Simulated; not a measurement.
Reactions of CH5NOSeSi (`O[Si]1([SeH])CN1`).

Computed with an electronic-structure code on PBE0-D4/def2-TZVP structures; ΔE is electronic, products minus reactants. CBS: MP2 limit from def2 TZ/QZ plus the TZ coupled-cluster correction, frozen cores. This one scheme is used for every species. DFT in def2-TZVPP. B3LYP here is the variant with VWN-RPA as its local correlation; programs differ in this. Elements past krypton have def2 core potentials. For Br, Se, Sn outer-core shells are correlated without core-valence functions, which leaves a few kJ/mol of doubt a bond. Scalar relativity is left out up to krypton. Each species was taken in one conformer, which may not be the lowest.

| reaction | CCSD(T)/CBS(def2) (kcal/mol) |
| --- | --- |
| `O[Si]1([SeH])CN1` + `N=C[SiH3]` → `O[SiH]1CN1` + `N=C([SiH3])[SeH]` | 17.8 |
| `O[Si]1([SeH])CN1` + `B[SiH2]Br` → `B[Si]1(O)CN1` + `[SeH][SiH2]Br` | ? |
| `O[Si]1([SeH])CN1` + `ClC[SiH2]Cl` → `ClC[SiH2][SeH]` + `O[Si]1(Cl)CN1` | ? |
| `O[Si]1([SeH])CN1` + `O[SiH](O)O` → `O[Si](O)(O)[SeH]` + `O[SiH]1CN1` | -1.0 |
| `O[Si]1([SeH])CN1` + `C=COC` → `CO/C=C\[SeH]` + `O[SiH]1CN1` | 26.3 |
| `O[Si]1([SeH])CN1` + `[Cl][SnH2][Cl]` → `[Cl][SnH]([Cl])[SeH]` + `O[SiH]1CN1` | -5.7 |
| `O[Si]1([SeH])CN1` + `C#CO` → `OC#C[SeH]` + `O[SiH]1CN1` | 24.7 |
| `O[Si]1([SeH])CN1` + `[F][SnH]([F])[F]` → `[F][Sn]([F])([F])[SeH]` + `O[SiH]1CN1` | -4.4 |
| `O[Si]1([SeH])CN1` + boron trichloride → `ClB(Cl)[SeH]` + `O[Si]1(Cl)CN1` | ? |
| `O[Si]1([SeH])CN1` + `CB(Cl)Cl` → `O[Si]1(Cl)CN1` + `CB(Cl)[SeH]` | -5.2 |

(1) Fill in the missing values. (Best estimate.)

Largest T1 diagnostic: 0.015, for `[F][SnH]([F])[F]`.

## Answers

(1) The program gave: `O[Si]1([SeH])CN1` + `B[SiH2]Br` → `B[Si]1(O)CN1` + `[SeH][SiH2]Br`: +0.4 kcal/mol; `O[Si]1([SeH])CN1` + `ClC[SiH2]Cl` → `ClC[SiH2][SeH]` + `O[Si]1(Cl)CN1`: -0.5 kcal/mol; `O[Si]1([SeH])CN1` + boron trichloride → `ClB(Cl)[SeH]` + `O[Si]1(Cl)CN1`: -6.2 kcal/mol.

Wall times of runs on species here (4 to 11 atoms): PBE0-D4/def2-TZVPP single point (24 runs), 0.45 to 7.5 s each; PBE0-D4/def2-TZVP relaxation (24 runs), 3.5 to 78 s each; CCSD(T)/def2-TZVPP single point (24 runs), 2.7 s to 4.5 min each; PBE0-D4/def2-TZVP vibrational analysis (19 runs), 10 s to 4 min each. They ran on 2 to 4 threads of various AMD EPYC, Arm Neoverse and Intel Xeon processors (where recorded). Some hosts were shared, and the program was a development build.
